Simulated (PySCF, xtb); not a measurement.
(1S)-1-cyclopropylethanol (C5H10O), SMILES C[C@H](O)C1CC1. Other conformers were not sampled.

Harmonic wavenumbers (cm⁻¹) from xtb with GFN2-xTB at its own minimum, in rising order: 20, 207, 248, 269, 339, 409, 445, 552, 771, 805, 867, 934, 976, 1005, 1021, 1050, 1073, 1079, 1110, 1116, 1154, 1157, 1218, 1265, 1318, 1345, 1384, 1404, 1441, 1486, 1498, 1504, 2921, 3030, 3037, 3044, 3053, 3088, 3089, 3097, 3116, 3533.

Q: What does PBE0-D3(BJ)/def2-SVP run with PySCF give at its own minimum? (Estimate from the structure and the level; the computed values follow.)

A: 70, 238, 255, 268, 332, 422, 460, 561, 753, 793, 842, 910, 954, 977, 1032, 1050, 1072, 1078, 1132, 1147, 1183, 1188, 1248, 1287, 1358, 1392, 1397, 1420, 1431, 1469, 1470, 1512, 3056, 3070, 3147, 3151, 3156, 3170, 3172, 3241, 3252, 3857. Paired by order, the mean absolute difference is 45 cm⁻¹ and the zero-point energies are 87.9 and 90.0 kcal/mol.
